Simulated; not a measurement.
Computed with an electronic-structure code on PBE0-D4/def2-TZVP structures; ΔE is electronic, products minus reactants. CCSD(T)/CBS adds triple-zeta CCSD(T) − MP2 to the extrapolated MP2 energy (def2 sets, frozen cores). DFT in def2-TZVPP. B3LYP here is the variant with VWN-RPA as its local correlation; programs differ in this. Each species was taken in one conformer, which may not be the lowest.

Consider the ligand exchange at the Si–C bond: `C[SiH2]CCCl` + `CCS` → `CCS[SiH2]C` + `CCCl`.

```json
{"level": "PBE-D4", "ΔE (kJ/mol)": "-68.2", "difference from CCSD(T)/CBS": "-0.9"}
{"level": "r2SCAN-D4", "ΔE (kJ/mol)": "-69.3", "difference from CCSD(T)/CBS": "-2.0"}
{"level": "PBE0-D4", "ΔE (kJ/mol)": "-69.0", "difference from CCSD(T)/CBS": "-1.7"}
{"level": "B3LYP-D4", "ΔE (kJ/mol)": "-67.7", "difference from CCSD(T)/CBS": "-0.4"}
{"level": "ωB97X-V", "ΔE (kJ/mol)": "-65.9", "difference from CCSD(T)/CBS": "1.4"}
{"level": "ωB97M-V", "ΔE (kJ/mol)": "-65.3", "difference from CCSD(T)/CBS": "2.0"}
{"level": "B2PLYP", "ΔE (kJ/mol)": "-66.7", "difference from CCSD(T)/CBS": "0.6"}
{"level": "PBE", "ΔE (kJ/mol)": "-66.8", "difference from CCSD(T)/CBS": "0.5"}
{"level": "r2SCAN", "ΔE (kJ/mol)": "-69.2", "difference from CCSD(T)/CBS": "-1.9"}
{"level": "PBE0", "ΔE (kJ/mol)": "-67.8", "difference from CCSD(T)/CBS": "-0.5"}
{"level": "B3LYP", "ΔE (kJ/mol)": "-65.3", "difference from CCSD(T)/CBS": "2.0"}
{"level": "HF/def2-TZVPP", "ΔE (kJ/mol)": "-67.7", "difference from CCSD(T)/CBS": "-0.4"}
{"level": "MP2/def2-TZVPP", "ΔE (kJ/mol)": "-68.5", "difference from CCSD(T)/CBS": "-1.2"}
{"level": "SCS-MP2/def2-TZVPP", "ΔE (kJ/mol)": "-66.6", "difference from CCSD(T)/CBS": "0.7"}
{"level": "CCSD/def2-TZVPP", "ΔE (kJ/mol)": "-63.5", "difference from CCSD(T)/CBS": "3.8"}
{"level": "CCSD(T)/def2-TZVPP", "ΔE (kJ/mol)": "-64.3", "difference from CCSD(T)/CBS": "3.0"}
{"level": "HF/def2-QZVPP", "ΔE (kJ/mol)": "-67.3", "difference from CCSD(T)/CBS": "0.0"}
{"level": "MP2/def2-QZVPP", "ΔE (kJ/mol)": "-70.1", "difference from CCSD(T)/CBS": "-2.8"}
{"level": "SCS-MP2/def2-QZVPP", "ΔE (kJ/mol)": "-68.3", "difference from CCSD(T)/CBS": "-1.0"}
{"level": "HF/CBS(def2)", "ΔE (kJ/mol)": "-67.3", "difference from CCSD(T)/CBS": "0.0"}
{"level": "MP2/CBS(def2)", "ΔE (kJ/mol)": "-71.5", "difference from CCSD(T)/CBS": "-4.2"}
{"level": "CCSD/CBS(def2)", "ΔE (kJ/mol)": "-66.5", "difference from CCSD(T)/CBS": "0.8"}
{"level": "CCSD(T)/CBS", "ΔE (kJ/mol)": "-67.3", "difference from CCSD(T)/CBS": "0"}
```

Largest T1 diagnostic among the species: 0.010.

CCSD(T)/CBS has its own doubt, a few kJ/mol and more with outer-core shells, so smaller differences from it don't rank the levels.

Wall-clock times of runs on species here (8 to 15 atoms): PBE0-D4/def2-TZVPP single point (4 runs), 1.6 to 3.9 s each on 2 to 4 threads, plus one NVIDIA H100 GPU for one of the runs; r2SCAN-D4/def2-TZVPP single point (4 runs), 2.3 to 6 s each on 2 to 4 threads, plus one NVIDIA H100 GPU for one of the runs; MP2/def2-QZVPP single point (4 runs), 4.4 to 33 s each on 2 to 4 threads, plus one NVIDIA H100 GPU for one of the runs; PBE0-D4/def2-TZVP vibrational analysis (2 runs), 50 to 66 s each on 2 to 4 threads. They ran on various AMD EPYC, Arm Neoverse and Intel Xeon processors. The hosts and some GPUs were shared with other jobs. The program was a development build.
